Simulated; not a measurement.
`CB[SiH](F)F` + ethane → `CBCC` + `F[SiH2]F`  (formal exchange of groups at a B–Si bond)

Program: an electronic-structure code. Geometries: PBE0-D4/def2-TZVP. ΔE: electronic, gas phase. CCSD(T)/CBS is the MP2 limit (def2-TZVPP, def2-QZVPP) plus CCSD(T) − MP2 in def2-TZVPP, frozen cores. This one scheme is used for every species. Functionals use def2-TZVPP. Each species was taken in one conformer, which may not be the lowest.

`CB[SiH](F)F`:

Z-matrix (Å, degrees):
```
C
B 1 1.545
H 1 1.092 2 115.2
H 1 1.107 2 101.9 3 113.5
H 1 1.091 2 116.2 3 -132.1
Si 2 2.020 1 123.2 3 154.8
H 2 1.200 1 119.6 3 -28.7
F 6 1.598 2 109.3 1 114.0
F 6 1.598 2 111.4 1 -3.1
H 6 1.485 2 115.7 1 -124.8
```

`CC`:

Cartesian coordinates in Å:
```
C -0.393 0.356 -0.543
C 0.393 -0.356 0.543
H -0.810 1.299 -0.181
H 0.238 0.587 -1.405
H -1.225 -0.255 -0.900
H 0.810 -1.299 0.181
H -0.238 -0.587 1.405
H 1.225 0.255 0.900
```

`CBCC`:

```xyz
13

C    -0.308   -0.489    1.652
B    -0.281    0.770    0.735
C     0.077    0.770   -0.784
C     0.454   -0.546   -1.449
H    -1.371   -0.736    1.798
H     0.071   -0.286    2.658
H     0.177   -1.379    1.250
H    -0.594    1.828    1.219
H     0.880    1.513   -0.909
H    -0.766    1.244   -1.309
H     1.335   -0.992   -0.979
H     0.680   -0.420   -2.510
H    -0.354   -1.278   -1.372
```

`F[SiH2]F`:

Z-matrix (Å, degrees):
```
Si
F 1 1.586
F 1 1.586 2 108.0
H 1 1.474 2 108.5 3 117.4
H 1 1.474 2 108.5 3 -117.4
```

Q: Is it downhill or uphill in electronic energy at CCSD(T)/CBS, and by how much? (Estimate.)

A: the program gave: Downhill: ΔE = -0.28 eV.

Q: What do these levels give: PBE-D4, PBE0, MP2/def2-TZVPP, MP2/def2-QZVPP, HF/CBS(def2), CCSD/CBS(def2)? (An estimate is asked.)

A: Computed: PBE-D4 -0.19, PBE0 -0.21, MP2/def2-TZVPP -0.35, MP2/def2-QZVPP -0.35, HF/CBS(def2) -0.28, CCSD/CBS(def2) -0.28 eV.

Largest T1 diagnostic among the species: 0.012.

From PBE to PBE0 (25 % exact exchange), in def2-TZVPP and without D4, ΔE moves by −0.03 eV.

Wall-clock times of runs on species here (5 to 13 atoms): PBE-D4/def2-TZVPP single point (4 runs), 0.55 to 2.8 s each; PBE0-D4/def2-TZVPP single point (4 runs), 0.6 to 3.1 s each; PBE0-D4/def2-TZVP relaxation (4 runs), 2.6 to 40 s each; MP2/def2-QZVPP single point (2 runs), 16 to 26 s each; CCSD(T)/def2-TZVPP single point (4 runs), 1.7 s to 5.4 min each; CCSD(T)/def2-QZVPP single point (2 runs), 11 s to 4.8 min each. They ran on 2 to 4 threads of Arm Neoverse V1 or Arm Neoverse V2 (where recorded). Some hosts were shared with other jobs. The program was a development build.
